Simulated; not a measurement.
`CCOB(F)Cl` + `O[SiH2]C(F)F` → `O[SiH2]B(F)Cl` + `CCOC(F)F`  (formal exchange of groups at a B–O bond)

Calculated with an electronic-structure code (gas phase, PBE0-D4/def2-TZVP geometries, no zero-point term in ΔE). CCSD(T)/CBS adds triple-zeta CCSD(T) − MP2 to the extrapolated MP2 energy (def2 sets, frozen cores). Functionals use def2-TZVPP. B3LYP here is the variant with VWN-RPA as its local correlation; programs differ in this. One conformer a species, not always the lowest.

`CCOB(F)Cl`:

Cartesian coordinates in Å:
```
C -0.669 -0.223 -1.258
C -0.698 -0.359 0.244
O 0.610 -0.595 0.756
B 1.455 0.353 1.161
F 2.651 -0.007 1.589
Cl 1.068 2.077 1.166
H -0.226 -1.108 -1.717
H -0.089 0.653 -1.558
H -1.685 -0.106 -1.641
H -1.121 0.534 0.711
H -1.296 -1.220 0.547
```

`O[SiH2]C(F)F`:

```xyz
9

O    -0.309   -0.804    1.682
Si   -0.733   -0.397    0.150
C     0.581    0.789   -0.587
F     1.806    0.170   -0.558
F     0.291    1.058   -1.894
H     0.495   -1.311    1.806
H    -2.029    0.310    0.237
H    -0.799   -1.565   -0.765
H     0.697    1.750   -0.071
```

`O[SiH2]B(F)Cl`:

Z-matrix (Å, degrees):
```
Si
B 1 2.032
O 1 1.647 2 110.3
H 1 1.484 2 111.0 3 119.4
H 1 1.491 2 107.8 3 -122.3
Cl 2 1.763 1 119.7 3 11.0
F 2 1.315 1 123.5 3 -170.2
H 3 0.959 1 116.8 2 -24.8
```

`CCOC(F)F`:

```xyz
12

C    -0.973    1.221   -0.898
C    -0.562   -0.042   -0.192
O     0.756    0.145    0.318
C     1.301   -0.961    0.863
F     2.586   -0.695    1.121
F     0.706   -1.270    2.048
H    -0.965    2.066   -0.208
H    -1.982    1.112   -1.299
H    -0.294    1.443   -1.724
H    -0.562   -0.897   -0.882
H    -1.242   -0.272    0.633
H     1.230   -1.850    0.221
```

CCSD(T)/CBS gives +146.1 kJ/mol.

Problem. Another level gave +139.5 kJ/mol. Which?
A. ωB97X-V/def2-TZVPP
B. PBE0/def2-TZVPP
C. HF/def2-TZVPP
D. B3LYP-D4/def2-TZVPP

Solution. A. ωB97X-V 139.5, PBE0 134.4, HF/def2-TZVPP 144.2, B3LYP-D4 148.2 kJ/mol.

Largest T1 diagnostic among the species: 0.013.

CCSD(T)/CBS has its own doubt, a few kJ/mol and more with outer-core shells, so smaller differences from it don't rank the levels.

Wall times of runs on species here (8 to 12 atoms): PBE0-D4/def2-TZVPP single point (4 runs), 0.75 to 4.3 s each; B3LYP-D4/def2-TZVPP single point (4 runs), 1.1 to 7 s each; wB97X-V/def2-TZVPP single point (4 runs), 1.9 to 12 s each; PBE0-D4/def2-TZVP relaxation (4 runs), 7.5 to 63 s each; PBE0-D4/def2-TZVP vibrational analysis (3 runs), 2.6 to 3.2 min each; CCSD(T)/def2-TZVPP single point (4 runs), 26 s to 6.8 min each. They ran on 2 to 4 threads of various AMD EPYC and Arm Neoverse processors (where recorded). Some hosts were shared, so the times are rough. The program was a development build.
